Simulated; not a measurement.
Species: neutral meitnerium. Configuration: [Rn] 5f14 6d7 7s1.75 7d0.25 (fractional occupations, a model configuration).

All-electron calculation, Dirac Kohn-Sham, LDA (Slater exchange, VWN5 correlation), spin-unpolarised, spherical densities, finite nucleus; open shells fill j = l - 1/2 first; Fermi nuclear charge, rms radius 6.02 fm (estimated from 0.836 A^(1/3) + 0.57 fm). Program: a radial shooting solver on a logarithmic mesh with Libxc functionals.

Energy parts (hartree):
part                        energy
total                  -43929.2688
kinetic                 60833.9860
electron-nucleus      -119945.7398
Hartree                 15826.2808
exchange-correlation     -643.7957

Orbitals (lengths in bohr, moments of r in powers of bohr; r(max) is where P^2 peaks):
orbital  occ.  eigenvalue (hartree)    r(max)
1s1/2       2             -6528.786  0.005683
2s1/2       2             -1308.792   0.03654
2p1/2       2             -1274.115   0.02425
2p3/2       4             -932.8677   0.03573
3s1/2       2             -347.7114    0.1048
3p1/2       2             -330.7548   0.09548
3p3/2       4             -248.7890    0.1178
3d3/2       4             -221.9645   0.08922
3d5/2       6             -207.4599   0.09477
4s1/2       2             -97.51482    0.2320
4p1/2       2             -89.28176    0.2262
4p3/2       4             -66.18834    0.2674
4d3/2       4             -53.26740    0.2534
4d5/2       6             -49.42767    0.2642
4f5/2       6             -32.42405    0.2167
4f7/2       8             -31.30741    0.2213
5s1/2       2             -24.44736    0.4638
5p1/2       2             -20.82247    0.4688
5p3/2       4             -14.33565    0.5476
5d3/2       4              -9.03617    0.5689
5d5/2       6              -8.10436    0.5918
5f5/2       6              -1.95832    0.6495
5f7/2       8              -1.77737    0.6630
6s1/2       2              -4.13829    0.9347
6p1/2       2              -2.89716    0.9878
6p3/2       4              -1.66454     1.190
6d3/2       4              -0.32889     1.487
6d5/2       3              -0.24708     1.588
6f5/2       0              -0.00445     26.53
6f7/2       0              -0.00445     26.53
7s1/2    1.75              -0.35768     2.274
7p1/2       0              -0.14476     2.788
7p3/2       0              -0.06842     3.723
7d3/2    0.25              -0.01027     22.09
7d5/2       0              -0.01025     22.12

The highest occupied level is 7d3/2 at -0.279 eV. The configuration is held as typed, so some empty levels lie below it. The electron density at the nucleus is 2.662e+07 e/bohr^3. Summed over all electrons, <r^2> = 227.6 bohr^2, which gives a Langevin (diamagnetic) susceptibility term of -180 x 10^-6 cm^3/mol.

The calculation behind this took 0.25 s of wall time on one thread (processor not recorded).
